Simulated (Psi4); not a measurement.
The aim was a calculation of CH₃O₂ (SMILES O=C[OH2+]), charge +1, singlet, at a GFN2-xTB geometry with Psi4 1.11 with CCSD/STO-3G.

Here is a job for Psi4.
```
memory 2 GB

molecule {
1 1
  O    -0.99670430   -0.48679131   -0.02050171
  C     0.16260915    0.52937802   -0.00703074
  O     1.22437017    0.11575511    0.11238354
  H    -0.70362568   -1.42889272   -0.05203392
  H    -0.30185128    1.51257374   -0.07705403
  H    -1.79150481   -0.29165963   -0.56378237
}

set basis sto-3g
set maxiter 2

energy('ccsd')
print_variables()
```

What the program printed (banner, timings and long lists left out):

```
   -------------------------
     A         18      18
   -------------------------
    Total      18      18
   -------------------------

  ==> Iterations <==

                        Total Energy        Delta E     RMS |[F,P]|

   @RHF iter SAD:  -185.05281265592606   -1.85053e+02   0.00000e+00
   @RHF iter   1:  -186.41639519711401   -1.36358e+00   2.62602e-02 DIIS/ADIIS
   @RHF iter   2:  -186.48519370775577   -6.87985e-02   2.27291e-02 DIIS/ADIIS

PsiException: Could not converge SCF iterations in 2 iterations.

  Failed to converge.

Traceback (most recent call last):
  File "psi4", line 375, in <module>
  File "<string>", line 27, in <module>
  File "site-packages/psi4/driver/driver.py", line 533, in energy
  File "site-packages/psi4/driver/procrouting/proc.py", line 871, in select_ccsd
  File "site-packages/psi4/driver/procrouting/proc.py", line 3066, in run_ccenergy
  File "site-packages/psi4/driver/procrouting/proc.py", line 2047, in scf_helper
  File "site-packages/psi4/driver/procrouting/scf_proc/scf_iterator.py", line 93, in scf_compute_energy
  File "site-packages/psi4/driver/procrouting/scf_proc/scf_iterator.py", line 86, in scf_compute_energy
  File "site-packages/psi4/driver/procrouting/scf_proc/scf_iterator.py", line 609, in scf_iterate

psi4.driver.p4util.exceptions.SCFConvergenceError: Could not converge SCF iterations in 2 iterations.

Printing out the relevant lines from the Psithon --> Python processed input file:
      H    -1.79150481   -0.29165963   -0.56378237
    """)
    core.IO.set_default_namespace("")
    core.set_global_option("BASIS", "sto-3g")
    core.set_global_option("MAXITER", 2)
--> energy('ccsd')
    print_variables()

!-----------------------------------------------------!
!                                                     !
!  Could not converge SCF iterations in 2 iterations. !
!                                                     !
!-----------------------------------------------------!
```

Problem. Find the mistake and give the fix.

Solution. maxiter is too small. The run doesn't converge: `Could not converge SCF iterations in 2 iterations.`. Mend: leave the default.
```diff
 set basis sto-3g
-set maxiter 2
```
The mended run converges to -186.76670 Eh.
